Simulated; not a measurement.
The structure below was handed to an optimiser as a first guess. [Ga(Me)(NH2)]+, ligands placed rigidly round Ga1: bent 150, second arrangement.

```xyz
8

Ga     0.3383     0.0812    -0.5498
C     -1.6466     0.0812    -0.0179
H     -1.7211    -0.3707     0.9764
H     -2.1884    -0.5064    -0.7635
H     -1.9811     1.1242    -0.0091
N      2.1191     0.0812    -0.0726
H      2.7358    -0.6221    -0.4881
H      2.3441     0.1315     0.9247
```
Charge +1, spin multiplicity 1.

Method: PBE/def2-TZVP, restricted.

After 9 energy evaluations the energy has fallen by 11.1 kcal/mol and the intended bonds are there, in a shape that is linear. The end point (Cs): not proven a minimum (small imaginary modes left: 14i cm⁻¹).

Final geometry:
Bond lengths (Å): Ga1–C2 1.913, Ga1–N6 1.763, C2–H3 1.099, C2–H4 1.099, C2–H5 1.098, N6–H7 1.018, N6–H8 1.018; angles (°): C2–Ga1–N6 177.7, Ga1–C2–H3 108.2, Ga1–C2–H4 108.2, Ga1–C2–H5 108.8, H3–C2–H4 110.0, H3–C2–H5 110.8, H4–C2–H5 110.8, Ga1–N6–H7 122.9, Ga1–N6–H8 122.9, H7–N6–H8 113.2.

Bonds are judged by distance (1.2 times the sum of covalent radii, 1.32 for bridging hydrogen, 1.5 where pieces are held stiffly; atoms across a flat four-ring of two O, N, S or halogen bridges, and doubly bridged s-block atoms, are not joined).
